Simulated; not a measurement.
Neutral moscovium, 115 electrons, occupied as [Rn] 5f14 6d10 7s1 7p3 7d1 (a chosen configuration; the ground configuration is not known). Method: non-relativistic Kohn-Sham, LDA (Slater exchange, Perdew-Wang correlation), spin-polarised, spherical densities, point nucleus; open shells are filled with parallel spins first (spin-orbit coupling, left out, can overturn this in heavy ions); relativity is left out, which matters for an element this heavy; computed with a radial shooting solver on a logarithmic mesh with Libxc functionals.

X-ray form factor f0, the Fourier transform of the density (f0(0) = 115):

| sin(theta)/lambda (1/angstrom) | f0 (electrons) |
|---|---|
| 0.05 | 112.855 |
| 0.1 | 108.360 |
| 0.15 | 103.110 |
| 0.2 | 97.712 |
| 0.25 | 92.404 |
| 0.3 | 87.274 |
| 0.4 | 77.840 |
| 0.5 | 69.834 |
| 0.6 | 63.205 |
| 0.8 | 52.757 |
| 1 | 44.677 |
| 1.25 | 37.241 |
| 1.5 | 32.049 |
| 2 | 24.422 |

Time and hardware: the calculation behind this took 0.23 s of wall time on one thread (processor not recorded).
